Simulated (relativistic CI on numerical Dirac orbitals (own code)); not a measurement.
Calculated levels, Cm III

These numbers are calculated, not measured: Dirac-Coulomb-Breit CI, KLI orbitals optimised for each configuration, a model potential for QED, valence Slater integrals scaled by 0.7 (own radial code, finite nucleus).

Configurations in the expansion (outside the closed core [Rn]): 5f⁸.

The lowest level is 5f⁸ ⁷F6, with 70 % of that term; Hund's rules for 5f⁸ give ⁷F with J = 6, in agreement.

```csv
No.,Configuration,Term,J,E (cm⁻¹),%,jj configuration (%)
1,5f⁸,⁷F,6,0.0,70,5f5/2^5 5f7/2^3 (39)
2,5f⁸,⁷F,4,3265.0,45,5f7/2^2 (43)
3,5f⁸,⁷F,5,4057.0,80,5f5/2^5 5f7/2^3 (50)
4,5f⁸,⁷F,3,6062.2,67,5f5/2^5 5f7/2^3 (54)
5,5f⁸,⁷F,2,6310.3,57,5f5/2^4 5f7/2^4 (37)
6,5f⁸,⁷F,1,7699.6,69,5f5/2^5 5f7/2^3 (46)
7,5f⁸,⁷F,0,7849.1,67,5f5/2^4 5f7/2^4 (46)
8,5f⁸,³H,6,11577.6,20,5f7/2^2 (56)
9,5f⁸,⁷F,4,12295.9,46,5f5/2^4 5f7/2^4 (45)
10,5f⁸,⁵L,10,14919.4,63,5f5/2^5 5f7/2^3 (74)
11,5f⁸,⁵D,4,14959.6,25,5f5/2^5 5f7/2^3 (51)
12,5f⁸,⁵H,7,15694.6,23,5f5/2^5 5f7/2^3 (88)
13,5f⁸,⁵H,5,16227.4,31,5f5/2^5 5f7/2^3 (66)
14,5f⁸,³P,2,16545.1,39,5f7/2^2 (36)
15,5f⁸,⁵G,3,17189.6,42,5f5/2^5 5f7/2^3 (65)
16,5f⁸,⁵L,8,17210.6,40,5f5/2^5 5f7/2^3 (69)
17,5f⁸,⁵L,9,17506.7,63,5f5/2^5 5f7/2^3 (49)
18,5f⁸,⁵L,6,17837.1,35,5f5/2^4 5f7/2^4 (50)
19,5f⁸,⁵G,2,18634.0,67,5f5/2^5 5f7/2^3 (49)
20,5f⁸,⁵F,5,19863.7,31,5f5/2^5 5f7/2^3 (81)
21,5f⁸,⁵I,6,20083.4,25,5f5/2^5 5f7/2^3 (57)
22,5f⁸,³P,0,20363.3,38,5f5/2^5 5f7/2^3 (38)
23,5f⁸,⁵L,7,20405.0,36,5f5/2^4 5f7/2^4 (72)
24,5f⁸,⁵D,3,20979.7,42,5f5/2^3 5f7/2^5 (38)
25,5f⁸,⁵F,4,21310.1,36,5f5/2^4 5f7/2^4 (51)
26,5f⁸,³H,5,21311.4,24,5f5/2^5 5f7/2^3 (61)
27,5f⁸,³I,7,22013.6,28,5f5/2^5 5f7/2^3 (49)
28,5f⁸,⁵I,8,22591.8,45,5f5/2^4 5f7/2^4 (70)
29,5f⁸,⁵I,4,23093.9,39,5f5/2^4 5f7/2^4 (56)
30,5f⁸,⁵D,2,23341.9,28,5f5/2^5 5f7/2^3 (56)
```

Energies count from the lowest computed level. Filled j subshells are mostly left out of the jj labels.

The mean weight of the leading LS term, summed over parents, in these 30 levels is 44 %, and that of the leading jj configuration (from the same eigenvectors) 55 %, so jj coupling describes them better and the LS labels are nominal.

One configuration and one scale for all Slater integrals: terms of lower spin can come out thousands of cm⁻¹ low, and their order can be wrong.

LS names give the leading component of a level, which can be under half, so a name can repeat, a term be missing and a line seem to break the LS rules.

Timing: the calculation behind this took 0.39 s of wall time on one thread (processor not recorded).
